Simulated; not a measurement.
Two structures of CH$_{4}$Cl$_{2}$Sn, closed shell, reached by relaxing down either side of one saddle point (PBE0-D4/def2-TZVP). Energies are electronic, without zero-point energy. Program: an electronic-structure code. Basis: def2-TZVPP and def2-QZVPP. Cores are frozen in the correlated methods. Filled d shells of the heavier atoms are correlated. Core potentials replace the inner electrons of the atoms past krypton. The def2 sets are not built for correlating such inner shells, so the correlated values are less sure here. Extrapolation: Hartree–Fock as exp(−7.88 √X), correlation as X^−2.97. First:

```tsv
atom	x (Å)	y (Å)	z (Å)
Sn1	-1.3085	1.6062	-0.6127
H2	1.2768	-1.9613	-0.0768
C3	0.6391	-1.0892	-0.2229
H4	0.5917	-0.5295	0.7119
Cl5	0.4601	2.8829	0.3085
Cl6	-2.3757	0.9959	1.4111
H7	-0.3566	-1.4334	-0.5081
H8	1.0733	-0.4718	-1.0112
```

Second:

```
8
angstrom
Sn -0.9268 1.2594 -0.2377
H 1.9640 -2.1623 1.4137
C -0.0694 -0.4033 -0.9025
H 1.5207 -1.7264 0.9969
Cl 0.2508 3.1929 0.2157
Cl -2.6342 1.2653 1.3163
H -0.7790 -1.1982 -1.1245
H 0.6740 -0.2275 -1.6780
```

Task: Which bonds change from the first to the second?

Result: SnCl₂ + CH₄ → CH₂Cl₂Sn ([CH2][Sn]([Cl])[Cl]) + H₂; bonds formed: Sn1–C3, H2–H4; bonds broken: H2–C3, C3–H4.

Task: Give the saddle point's structure and its height above each. (To be estimated.)

Result: The calculation gives: 369.5 kJ/mol above the first and 48.4 kJ/mol above the second (CCSD(T) at an estimated basis limit (MP2 extrapolated from triple and quadruple zeta, plus CCSD(T) − MP2 in triple zeta)).
Sn1  (-0.976, 1.231, -0.417)
H2  (1.389, -1.718, 0.650)
C3  (0.172, -0.561, -0.530)
H4  (0.927, -1.037, 0.627)
Cl5  (0.436, 2.973, 0.285)
Cl6  (-2.471, 1.040, 1.387)
H7  (-0.451, -1.437, -0.731)
H8  (0.974, -0.490, -1.271)
(Å)

The search had been set up for a 1,2-elimination (forming H2–H4, breaking Sn1–H2, C3–H4); from that guess it ended on this step instead.

No T1 diagnostic of these runs exceeds 0.023. The restricted Hartree–Fock reference is unstable towards an unrestricted one at one or more of these structures. A large double-excitation amplitude points to some diradical character; no triplet was computed. The start structure is not quite a true minimum (one mode of 50i cm⁻¹).

Labels in which every atom is bracketed show which atoms are joined, not bond orders.

For scale, one of the runs: CCSD(T)/def2-TZVPP, 221 basis functions (an equivalent command: `dft run in.yaml --threads 4`). Time: 2.6 min of wall clock on 4 CPU threads; the host was shared. Peak host memory: 3.6 GiB.
